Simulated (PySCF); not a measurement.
Molecule: 1-chloro-4-fluorobenzene (SMILES Fc1ccc(Cl)cc1).

Mapped SMILES: `[F:1][c:2]1[cH:3][cH:4][c:5]([Cl:6])[cH:7][cH:8]1`. Each H is labelled by its parent atom.

Geometry PBE0-D3(BJ)/def2-SVP throughout; GIAO in PySCF 2.14, gas phase, one conformer, non-relativistic; equivalent atoms averaged; basis pcSseg-1.

For orientation, OPBE gives these absolute shieldings σ: F1 270.9, C2 25.7, C4/C7 57.5, C5 53.6, C3/C8 70.8, Cl6 699.7, H(C4)/H(C7) 23.93, H(C3)/H(C8) 24.24 ppm.

A run gave: F1 343.5, C2 23.1, C4/C7 50.9, C5 52.1, C3/C8 67.9, Cl6 805.9, H(C4)/H(C7) 24.01, H(C3)/H(C8) 24.35 ppm (absolute shieldings σ).

**Question.** Which functional was used in that run?
A. PBE0
B. HF
C. PBE
D. KT3

**Answer.** B. Cl6 tells them apart best: HF gives 805.9, KT3 gives 704.3, PBE gives 678.2, PBE0 gives 716.5 ppm.

Cost: 5 timed runs behind this (inputs of 12 atoms) took 7.3 to 21 s of wall time each (median 20 s), on one thread (processor not recorded).
